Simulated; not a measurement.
Two isomers of C3H7AlS: A = `C/C=C\[S][AlH2]`, B = `C=[C]([AlH2])SC`.

Calculated with an electronic-structure code (gas phase, PBE0-D4/def2-TZVP geometries, no zero-point term in ΔE). CCSD(T)/CBS adds triple-zeta CCSD(T) − MP2 to the extrapolated MP2 energy (def2 sets, frozen cores). DFT in def2-TZVPP. B3LYP here is the variant with VWN-RPA as its local correlation; programs differ in this. Each species was taken in one conformer, which may not be the lowest.

Question: Which isomer does CCSD(T)/CBS put lower? Give the gap. (Best estimate.)

Answer: the program gave: A, by 115.5 kJ/mol.

Question: Give E(B) − E(A) in kJ/mol with PBE-D4, B3LYP-D4, HF/def2-TZVPP, ωB97M-V, B3LYP, B2PLYP, r2SCAN-D4. (Best estimate.)

Answer: the program gave: PBE-D4 115.4, B3LYP-D4 106.1, HF/def2-TZVPP 105.2, ωB97M-V 117.1, B3LYP 104.0, B2PLYP 109.5, r2SCAN-D4 120.7. None reverses the order clearly.

Largest T1 diagnostic: 0.012.

In def2-TZVPP, CCSD(T) changes the Hartree–Fock value by +9.9 kJ/mol (the triples alone add +1.3 kJ/mol) and MP2 changes it by +15.7 kJ/mol. From PBE to PBE0 (25 % exact exchange), in def2-TZVPP and without D4, E(B) − E(A) moves by +5.6 kJ/mol.

Wall-clock times of runs on species here (12 atoms): PBE-D4/def2-TZVPP single point (2 runs), 3.1 to 3.2 s each; PBE0-D4/def2-TZVP vibrational analysis, 3.4 min. They ran on 4 threads of Arm Neoverse V1 (where recorded). Some hosts were shared, and the program was a development build.
